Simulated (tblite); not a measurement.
Species: C₇H₆FO (doublet state).
SMILES with atom numbers: `[OH:1][CH2:2][c:3]1[cH:4][c:5][cH:6][cH:7][c:8]1[F:9]` (hydrogens: H10 on O1; H11, H12 on C2; H13 on C4; H14 on C6; H15 on C7)
Bond orders are those of one Lewis drawing.

Computed with GFN2-xTB (tblite), gas phase: L-BFGS steps from a force-field or distance-geometry start until the largest atomic force falls under 0.01 eV/Å.

Step 1: E = -727.1877 eV
```
atom  x, y, z in Å  |  force x, y, z in eV/Å
O1     -2.7015   -0.5423    0.2488   -0.006  -0.168  -0.126
C2     -1.8558    0.3600   -0.4316    0.006  -0.124   0.231
C3     -0.4021    0.0254   -0.1914    0.097  -0.490  -0.353
C4      0.0582   -1.3109   -0.3065   -0.388   0.300   0.103
C5      1.3759   -1.5794   -0.0888   -0.140   0.673   0.026
C6      2.2967   -0.6133    0.2069    0.155   0.468   0.097
C7      1.8644    0.7242    0.3069    0.422  -0.587   0.030
C8      0.5297    1.0066    0.1082   -0.014   0.065  -0.038
F9      0.1234    2.3006    0.2003    0.044  -0.194   0.011
H10    -2.3715   -0.6285    1.1543   -0.150   0.020  -0.141
H11    -2.0783    0.3081   -1.5089   -0.086  -0.151   0.277
H12    -2.0916    1.3750   -0.0847    0.236   0.117  -0.076
H13    -0.6516   -2.0972   -0.5416    0.029   0.207   0.016
H14     3.3435   -0.8449    0.3635   -0.140   0.031  -0.010
H15     2.5561    1.5243    0.5428   -0.067  -0.167  -0.047
```

Step 2: E = -727.2133 eV
```
atom  x, y, z in Å  |  force x, y, z in eV/Å
O1     -2.7012   -0.5449    0.2466   -0.051  -0.181  -0.117
C2     -1.8554    0.3564   -0.4255    0.005   0.013  -0.011
C3     -0.4005    0.0199   -0.1978    0.030  -0.020  -0.183
C4      0.0551   -1.3093   -0.3043   -0.333   0.214   0.043
C5      1.3712   -1.5633   -0.0882   -0.004   0.242   0.007
C6      2.2995   -0.6088    0.2081    0.166   0.224   0.066
C7      1.8708    0.7153    0.3075   -0.010   0.030   0.022
C8      0.5304    1.0042    0.1073    0.105  -0.062  -0.049
F9      0.1235    2.2991    0.2006    0.088  -0.268   0.007
H10    -2.3744   -0.6280    1.1511   -0.139  -0.011  -0.032
H11    -2.0801    0.3054   -1.5050   -0.073  -0.137   0.313
H12    -2.0874    1.3777   -0.0861    0.239   0.026  -0.051
H13    -0.6510   -2.0929   -0.5413   -0.032   0.092   0.002
H14     3.3401   -0.8438    0.3633    0.027  -0.029   0.011
H15     2.5548    1.5210    0.5419   -0.017  -0.133  -0.027
```

Task: Estimate the geometry and energy of step 3. (The exact step hangs on the optimiser's Hessian estimate; all steps are aligned on step 2, rigid shifts and turns removed.)

Result: E = -727.2267 eV, largest force 0.234 eV/Å
```
atom  x, y, z in Å  |  force x, y, z in eV/Å
O1     -2.7020   -0.5498    0.2431   -0.001  -0.118  -0.076
C2     -1.8551    0.3545   -0.4223   -0.003   0.061  -0.040
C3     -0.3993    0.0186   -0.2045   -0.081   0.175  -0.063
C4      0.0483   -1.3058   -0.3023   -0.028   0.124   0.025
C5      1.3681   -1.5492   -0.0878    0.001   0.010  -0.007
C6      2.3043   -0.6039    0.2098   -0.015   0.035   0.006
C7      1.8728    0.7130    0.3082   -0.077   0.209   0.018
C8      0.5336    1.0002    0.1058    0.039  -0.025  -0.064
F9      0.1252    2.2935    0.2010    0.085  -0.218   0.007
H10    -2.3787   -0.6279    1.1487   -0.152  -0.034   0.004
H11    -2.0826    0.3012   -1.4969   -0.088  -0.115   0.176
H12    -2.0804    1.3796   -0.0878    0.197  -0.019  -0.016
H13    -0.6514   -2.0888   -0.5411   -0.106  -0.011  -0.012
H14     3.3390   -0.8438    0.3634    0.175  -0.062   0.032
H15     2.5538    1.5166    0.5408    0.054  -0.012   0.010
```

The energy changes by -0.0134 eV. The first-order estimate −F·Δx gives -0.0201 eV and the mean of the old and new forces, exact on a quadratic surface, -0.0134 eV. The step makes an angle of 26° with the force vector and moves no atom by more than 0.014 Å.

What follows is the cost of the whole relaxation. Time: 0.5 s. Hardware: one thread of an Arm Neoverse V1 (shared host).
